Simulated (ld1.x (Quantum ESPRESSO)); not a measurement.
**americium, PAW: configuration errors across variants**

Am, PAW, made with ld1.x (Quantum ESPRESSO) 7.5 (PBE, scalar-relativistic). Core [Xe] 4f14 5d10, reference 5f7 6s2 6p6 6d1 7s1 7p0. Waves: 6s (bound): rcut 1.75, rcutus 1.95 bohr; 7s (bound): rcut 1.75, rcutus 1.95 bohr; 6p (bound): rcut 2.50, rcutus 3.00 bohr; 7p (bound, empty): rcut 2.50, rcutus 3.00 bohr; 6d (bound): rcut 2.05, rcutus 2.80 bohr; 6d channel at 0.3 Ry: rcut 2.05, rcutus 2.80 bohr; 5f (bound): rcut 0.95, rcutus 1.15 bohr; 5f channel at 4.35 Ry: rcut 0.95, rcutus 1.15 bohr. Local part: all-electron potential smoothed inside 2.15 bohr (lloc = -1). Core correction: a·sin(br)/r model core, default radius (core density twice the valence density). Augmentation charge: PSQ, inside the norm-conserving radii.

All-electron excitation energies from the reference (eV): (1) 5f7 6s2 6p6 6d0 7s2 7p0 -2.720; (2) 5f7 6s2 6p6 6d0 7s1 7p0 3.672; (3) 5f7 6s2 6p6 6d0 7s0 7p0 15.548; (4) 5f7 6s2 6p6 6d0 7s1 7p1 0.345; (5) 5f7 6s2 6p6 6d0 7s1.5 7p0 -0.169; (6) 5f7 6s2 6p6 6d0.5 7s1.5 7p0 -1.364; (7) 5f7 6s2 6p5 6d0 7s2 7p0 24.756.

The default core radius of the base comes out at 0.98 bohr.

The overlap operator is not positive definite (basis up to 400 Ry) in “base”, “local potential all-electron potential smoothed inside 1.75 bohr (lloc = -1)”, “wave 6d channel at 0.3 Ry: rcut 2.05, rcutus 2.80 bohr becomes 6d channel at 2.76 Ry: rcut 2.05, rcutus 2.80 bohr”, “local potential all-electron potential smoothed inside 2.80 bohr (lloc = -1)”, “waves 6d (bound): rcut 2.05, rcutus 2.28 bohr; 6d channel at 0.3 Ry: rcut 2.05, rcutus 2.28 bohr”. Such files are unfit for use, however small their errors in these radial tests.

6 further variants failed, have other tests or another functional or relativity, and are left out.

Errors AE − PS in meV (a dash: test not solved or not reliable):

```tsv
change	(1)	(2)	(3)	(4)	(5)	(6)	(7)	bound ghosts
base	+2.4	-3.9	-14	-0.4	-0.2	+1.4	-17	not determined (overlap not positive)
local potential all-electron potential smoothed inside 1.75 bohr (lloc = -1)	+3.3	-3.6	-11	+1.2	+0.1	+1.5	+62	not determined (overlap not positive)
wave 6d channel at 0.3 Ry: rcut 2.05, rcutus 2.80 bohr becomes 6d channel at 2.76 Ry: rcut 2.05, rcutus 2.80 bohr	+2.4	-3.9	-14	-0.4	-0.2	+1.4	-17	not determined (overlap not positive)
local potential all-electron potential smoothed inside 2.80 bohr (lloc = -1)	+0.9	-6.5	-23	+45	-2.0	+1.1	-88	not determined (overlap not positive)
waves 6d (bound): rcut 2.05, rcutus 2.28 bohr; 6d channel at 0.3 Ry: rcut 2.05, rcutus 2.28 bohr	+2.3	-4.0	-14	+0.2	-0.4	+1.4	-17	not determined (overlap not positive)
```

Question: Give the same row for: core correction a·sin(br)/r model core inside 0.48 bohr.

Answer: +2.5, -3.8, -14, -0.2, -0.2, +1.4, -17; bound ghosts: not determined (overlap not positive). Its overlap operator is not positive definite in a basis up to 400 Ry (lowest eigenvalue p -0.21), so the file is unfit for use: the generalised eigenproblem breaks down once the basis is large enough, and its test numbers describe a broken file.

Cost: 6 timed runs behind this took 7.7 to 12 s of wall time each (median 8 s), on one thread (processor not recorded).
